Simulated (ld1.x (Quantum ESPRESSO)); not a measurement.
## Scattering properties, PAW potential for Ba (Z = 56)

- Element: Ba (Z = 56)
- Generator: ld1.x (Quantum ESPRESSO) 7.5
- Type: PAW
- Functional: PBE
- Relativity: scalar-relativistic
- Frozen core: [Kr] 4d10
- Valence charge: 10
- Reference configuration: 5s2 5p6 5d0 6s2 6p0
- Partial waves: 5s (bound): rcut 2.20, rcutus 2.40 bohr; 6s (bound): rcut 2.20, rcutus 2.40 bohr; 5p (bound): rcut 2.80, rcutus 3.45 bohr; 6p (bound, empty): rcut 2.80, rcutus 3.45 bohr; 5d (bound, empty): rcut 2.45, rcutus 3.20 bohr; 5d channel at 1.65 Ry: rcut 2.45, rcutus 3.20 bohr
- Local potential: all-electron potential smoothed inside 2.95 bohr (lloc = -2)
- Core correction: Bessel-smoothed model core inside 1.90 bohr
- Augmentation charge: PSQ, inside the norm-conserving radii

The phase is arctan(r·u′/u) with u = r·R(r), unwrapped; energies in Ry, scanned from -4 to 5 Ry. A pole is an energy at which the radial function vanishes at the test radius. The pseudo phase is shifted by a multiple of π to meet the all-electron one at the reference energy, and phase errors are pseudo minus all-electron; the curves can meet again beyond the range given. Levels narrower than the energy grid can be missing from the lists of poles.

```json
{"channel": "s", "radius (bohr)": "3.74", "reference energy (Ry)": "-0.24", "poles, all-electron": "-2.45, 1.31", "poles, pseudo": "-2.45, 1.32", "unbroken range about the reference energy with phases within 0.05 rad": "the whole range", "phase error 1 Ry above the reference energy (rad)": "+0.000"}
{"channel": "p", "radius (bohr)": "3.74", "reference energy (Ry)": "-0.09", "poles, all-electron": "-1.30, 2.15", "poles, pseudo": "-1.30, 1.96", "unbroken range about the reference energy with phases within 0.05 rad": "below 2.6", "phase error 1 Ry above the reference energy (rad)": "-0.021"}
{"channel": "d", "radius (bohr)": "3.74", "reference energy (Ry)": "-0.15", "poles, all-electron": "0.30, 3.70", "poles, pseudo": "0.30, 3.55", "unbroken range about the reference energy with phases within 0.05 rad": "below 4.4", "phase error 1 Ry above the reference energy (rad)": "-0.001"}
```

Phases in the p channel:

```
E (Ry)  all-electron  pseudo
 -4.00         1.428   1.427
 -3.76         1.422   1.422
 -3.52         1.416   1.416
 -3.28         1.409   1.409
 -3.04         1.401   1.401
 -2.80         1.391   1.391
 -2.56         1.379   1.379
 -2.32         1.364   1.363
 -2.08         1.341   1.341
 -1.84         1.302   1.301
 -1.60         1.180   1.179
 -1.36        -1.409  -1.409
 -1.12        -1.720  -1.721
 -0.88        -1.790  -1.791
 -0.64        -1.846  -1.847
 -0.40        -1.914  -1.914
 -0.16        -2.017  -2.017
  0.08        -2.209  -2.210
  0.32        -2.664  -2.671
  0.56        -3.570  -3.596
  0.80        -4.170  -4.194
  1.04        -4.414  -4.433
  1.28        -4.534  -4.552
  1.52        -4.605  -4.625
  1.76        -4.655  -4.677
  2.00        -4.692  -4.718
  2.24        -4.724  -4.756
  2.48        -4.752  -4.794
  2.72        -4.779  -4.838
  2.96        -4.809  -4.896
  3.20        -4.843  -4.988
  3.44        -4.886  -5.175
  3.68        -4.948  -5.737
  3.92        -5.052  -6.938
  4.16        -5.270  -7.428
  4.40        -5.900  -7.595
  4.64        -6.970  -7.677
  4.88        -7.412  -7.726
```

Cost: the calculation behind this needed 2.8 s on one thread (processor not recorded).
